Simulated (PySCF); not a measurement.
## Working out the ionisation energy of Rb

Rb [Kr] 5s1 (2S) → Rb+ [Kr] (1S). All numbers are calculated (PySCF 2.14, the spin-free X2C one-electron Hamiltonian (Gaussian nucleus), in x2c-TZVPPall (8s6p6d2f1g, 79 functions)). Frozen: [Ar] 3d10. Energies in hartree (1 hartree = 27.21139 eV):

| part | Rb (lower) | Rb+ (upper) |
| --- | --- | --- |
| UHF | -2979.117082 | -2978.977501 |
| CCSD correlation | -0.188380 | -0.177531 |
| (T) | -0.005206 | -0.004299 |

Task: What does Hartree-Fock give?

Result: (-2978.977501) − (-2979.117082) = 0.139581 hartree = 3.798 eV.

Task: What do CCSD and CCSD(T) give?

Result: The CCSD correlation energies differ by 0.010849 hartree = 0.295 eV and the triples by 0.000907 hartree = 0.025 eV, so CCSD gives 4.093 eV and CCSD(T) 4.118 eV.

Measured between the centres of the two terms (NIST): 4.177 eV, so CCSD(T) (valence and next inner shell) is off by -0.059 eV.

What remains against the reference includes basis incompleteness, the frozen core and higher excitations.
